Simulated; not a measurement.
Results of a calculation; reference values are marked as such.
All-electron atom: Al+ in [Ne] 3s2 (the NIST ground configuration). Code: a radial shooting solver on a logarithmic mesh with Libxc functionals. Model: Dirac Kohn-Sham, LDA (Slater exchange, Perdew-Wang correlation), spin-unpolarised, spherical densities, point nucleus; speed of light set to 1370.36 atomic units (10 times the physical value, a model run).

Unscreened Slater integrals over Kohn-Sham orbitals (cm^-1). Large and small components are both included.

integral          value
F0(3s1/2,3s1/2)   83470
F0(3s1/2,2p3/2)  111170
G1(3s1/2,2p3/2)  7464.9
F0(3s1/2,2p1/2)  111170
G1(3s1/2,2p1/2)  7464.8
F0(3s1/2,2s1/2)  110680
G0(3s1/2,2s1/2)  5896.4
F0(2p3/2,2p3/2)  335230
F2(2p3/2,2p3/2)  152480
F0(2p3/2,2p1/2)  335240
G2(2p3/2,2p1/2)  152480
F0(2p3/2,2s1/2)  323460
G1(2p3/2,2s1/2)  193260
F0(2p1/2,2p1/2)  335250
F0(2p1/2,2s1/2)  323470
G1(2p1/2,2s1/2)  193260
F0(2s1/2,2s1/2)  316150

The calculation behind this took 0.06 s of wall time on one thread (processor not recorded).
